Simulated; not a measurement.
`C#CCBCC` + `BC[CH2][ZnH]` → `BCBCC#C` + `CC[CH2][ZnH]`  (redistribution)

Calculated with an electronic-structure code (gas phase, PBE0-D4/def2-TZVP geometries, no zero-point term in ΔE). CCSD(T)/CBS is the MP2 limit (def2-TZVPP, def2-QZVPP) plus CCSD(T) − MP2 in def2-TZVPP, frozen cores. DFT in def2-TZVPP. Scalar relativity is left out up to krypton. Each species was taken in one conformer, which may not be the lowest.

```csv
level,ΔE (kJ/mol)
PBE0-D4,-50.0
PBE,-59.1
r2SCAN,-51.2
MP2/def2-TZVPP,-36.1
```

Question: What does CCSD(T)/CBS give? (Best estimate.)

Answer: The calculation gave: -27.5 kJ/mol. The listed levels differ from it by -22.5, -31.6, -23.7, -8.6 kJ/mol.

Largest T1 diagnostic among the species: 0.016.

The D4 term adds −6.7 kJ/mol with B3LYP and −2.9 kJ/mol with PBE0; it sums over pairs of atoms, weighted by their polarisabilities, and B3LYP, whose exchange is more repulsive, gets the larger term. In def2-TZVPP, CCSD(T) changes the Hartree–Fock value by −76.3 kJ/mol (the triples alone add −14.9 kJ/mol) and MP2 by −84.1 kJ/mol. From PBE to PBE0 (25 % exact exchange), in def2-TZVPP and without D4, ΔE moves by +12.0 kJ/mol.

B3LYP here is the variant with VWN-RPA as its local correlation; programs differ in this.

Wall-clock times of runs on species here (11 to 15 atoms): PBE0-D4/def2-TZVPP single point (4 runs), 2.7 to 16 s each; CCSD(T)/def2-TZVPP single point (2 runs), 15 to 20 min each. They ran on 4 threads of various AMD EPYC, Arm Neoverse and Intel Xeon processors. The hosts were shared with other jobs. The program was a development build.
